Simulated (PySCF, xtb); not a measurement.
Se(OMe)(SeH) (CH4OSe2), SMILES CO[Se][SeH].

GFN2-xTB (xtb) at its own geometry gives an orbital gap of 3.63 eV and a dipole moment of 2.33 D.

The structure is a stationary point at ωB97X-D3(BJ)/def2-SVP. The values are those of a single conformer.

Q: What does PBE/def2-TZVP (PySCF) give? (Estimate from the structure and the level; the computed values follow.)

A: gap 3.47 eV (levels -5.59 and -2.12 eV), dipole 1.78 D.
